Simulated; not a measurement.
An input meant for Cu(NH3)(vinyl) (C₂H₆CuN) (charge 0, singlet; scaled by 1.25; with a point charge).

```yaml
crystal:
  periodic: [false, false, false]
  atoms:
    - {symbol: C, position_ang: [-0.200162, -0.733276, -3.499310]}
    - {symbol: C, position_ang: [0.473750, 1.730317, -5.381310]}
    - {symbol: Cu, position_ang: [-0.200781, -0.733404, 0.948231]}
    - {symbol: N, position_ang: [-0.204022, -0.743309, 5.608917]}
    - {symbol: H, position_ang: [-0.879171, -2.878103, 6.506802]}
    - {symbol: H, position_ang: [-1.714715, 0.905551, 6.513867]}
    - {symbol: H, position_ang: [1.979944, -0.262767, 6.514060]}
    - {symbol: H, position_ang: [-0.798514, -2.925611, -4.779765]}
    - {symbol: H, position_ang: [1.112456, 4.067442, -4.454106]}
    - {symbol: H, position_ang: [0.431191, 1.573162, -7.977363]}
basis:
  gaussian: {orbitals: def2-mTZVP, point_charges: [{charge: -1.00, position_ang: [5.901, -0.793, 0.465]}]}
magnetization: {spin_polarized: true, initial_magnetization: 0}
hamiltonian: {xc: {name: PBE}, dispersion: d3bj}
scf: {lower_state_search: off}
output: {forces: true}
```

```sh
$ dft run in.yaml --threads 2 --pin off --events-out ev --progress --plain --max-ram 4352MiB
```

It prints (some lines left out):

```
Functional definition: PBE
  name "PBE"
  cite "Perdew, Burke & Ernzerhof, Phys. Rev. Lett. 77, 3865 (1996) doi:10.1103/PhysRevLett.77.3865"
  parent pbe
  parameter kappa = 0.804
  parameter beta = 0.06672455060314922
  exchange = pbe_x(kappa = kappa, mu = beta*pi^2/3)
  correlation = pbe_c(beta = beta)
these checks for a lower state are left out or cut short: stability, starts, cluster_reference, orbital_swaps, neighbouring_geometries, increment
1149 factors; their error is unknown
mean field evaluation 1: about -48202.9169 eV, gradient 8.6e1 eV
mean field evaluation 2: about -46988.4740 eV, gradient 4.1e2 eV
mean field evaluation 4: about -47974.9569 eV, gradient 9.4e1 eV
mean field evaluation 8: about -48252.8646 eV, gradient 1.8e0 eV
mean field evaluation 16: about -48253.0295 eV, gradient 6.6e-2 eV
mean field evaluation 32: about -48257.0705 eV, gradient 4.2e-3 eV
mean field -48257.07047818 eV, -1773.4146302558 hartree, gradient 1.9e-6 eV, S^2 5.812124; 0 other end points of the search recorded, 0 dependent functions left out
the calculation of the forces begins
reference -48257.07057119 eV, -1773.4146336740 hartree; 27, 27 occupied and 81, 81 virtual orbitals, 1149 factors
Total energy: -48257.16230336 eV, -1773.4180047692 hartree
Atom 0 at    -0.200162    -0.733276    -3.499310 Å, force    -0.018076    -0.157675    -0.453829 eV/Å
Atom 1 at     0.473750     1.730317    -5.381310 Å, force    -0.022224     0.124617    -0.120651 eV/Å
Atom 2 at    -0.200781    -0.733404     0.948231 Å, force     0.106338     0.007479    -0.096406 eV/Å
Atom 3 at    -0.204022    -0.743309     5.608917 Å, force     0.010817     0.001812     0.564859 eV/Å
Atom 4 at    -0.879171    -2.878103     6.506802 Å, force     0.152394     0.473877    -0.191482 eV/Å
Atom 5 at    -1.714715     0.905551     6.513867 Å, force     0.335186    -0.363632    -0.191541 eV/Å
Atom 6 at     1.979944    -0.262767     6.514060 Å, force    -0.500877    -0.112408    -0.208716 eV/Å
Atom 7 at    -0.798514    -2.925611    -4.779765 Å, force     0.125547     0.514601     0.277760 eV/Å
Atom 8 at     1.112456     4.067442    -4.454106 Å, force    -0.134020    -0.515940    -0.206333 eV/Å
Atom 9 at     0.431191     1.573162    -7.977363 Å, force     0.017160     0.035091     0.581938 eV/Å
Dipole moment:     0.052966    -0.331583     1.729730 e Å
Checks for a lower state left out: stability, starts, cluster_reference, orbital_swaps, neighbouring_geometries, increment
```

In this input the coordinates are in bohr but typed as ångström. Self-consistency was reached. The result belongs to that input, not to the species as meant.

The unrestricted singlet has broken spin symmetry (⟨S²⟩ up to 5.81).

Timing: the calculation behind this (10 atoms in its input) took 5.5 s on 2 threads of Arm Neoverse V1. The host was shared with other jobs. The program was a development build.
